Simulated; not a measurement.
The numbers below are computed, except where a source is named.
Ar8+, 10 electrons, occupied as 1s1 2s2 2p6 3s1 (not the ground configuration). Code: a radial shooting solver on a logarithmic mesh with Libxc functionals. Model: scalar-relativistic Kohn-Sham, MS2 meta-GGA, spin-polarised, spherical densities, finite nucleus; open shells are filled with parallel spins first; meta-GGA in the generalised Kohn-Sham scheme; Fermi nuclear charge, rms radius 3.4274 fm.

Normalised radial functions P(r) = r R(r), r in bohr:

r,2p down,3s up
0.007726,0.0119,0.1285
0.008642,0.0147,0.1411
0.009666,0.0182,0.1546
0.0109,0.0228,0.1701
0.01219,0.0281,0.1854
0.01363,0.0347,0.2015
0.01525,0.0426,0.2182
0.01706,0.0524,0.2353
0.01908,0.0642,0.2525
0.02134,0.0786,0.2696
0.02387,0.0960,0.2861
0.02691,0.1186,0.3024
0.0301,0.1441,0.3157
0.03367,0.1744,0.3263
0.03766,0.2105,0.3334
0.04212,0.2530,0.3357
0.04712,0.3027,0.3322
0.0527,0.3605,0.3217
0.05895,0.4270,0.3027
0.06646,0.5085,0.2718
0.07434,0.5945,0.2318
0.08315,0.6900,0.1803
0.093,0.7944,0.1168
0.104,0.9063,0.0415
0.1164,1.0238,-0.0442
0.1301,1.1439,-0.1381
0.1456,1.2625,-0.2369
0.1641,1.3826,-0.3427
0.1836,1.4819,-0.4351
0.2053,1.5627,-0.5140
0.2297,1.6191,-0.5712
0.2569,1.6451,-0.5988
0.2873,1.6361,-0.5893
0.3214,1.5896,-0.5371
0.3595,1.5052,-0.4390
0.4053,1.3761,-0.2836
0.4533,1.2254,-0.0971
0.5071,1.0543,0.1212
0.5672,0.8731,0.3584
0.6344,0.6933,0.5924
0.7096,0.5254,0.8028
0.7936,0.3783,0.9694
0.8877,0.2573,1.0750
1.001,0.1585,1.1083
1.119,0.0936,1.0608
1.252,0.0509,0.9487
1.401,0.0253,0.7907
1.567,0.0114,0.6120
1.752,0.0046,0.4378
1.96,0.0016,0.2875
2.192,0.0005,0.1719
2.472,0.0001,0.0883
2.765,0.0000,0.0421
3.092,0.0000,0.0177
3.459,0.0000,0.0065

2p down: eigenvalue -444.85 eV, 0 radial nodes, <r> = 0.348 bohr, 90 % of the charge inside 0.571 bohr. 3s up: eigenvalue -165.94 eV, 2 radial nodes at r = 0.110, 0.477 bohr, <r> = 1.07 bohr, 90 % of the charge inside 1.56 bohr.

Timing: the calculation behind this took 0.13 s on one thread (processor not recorded).
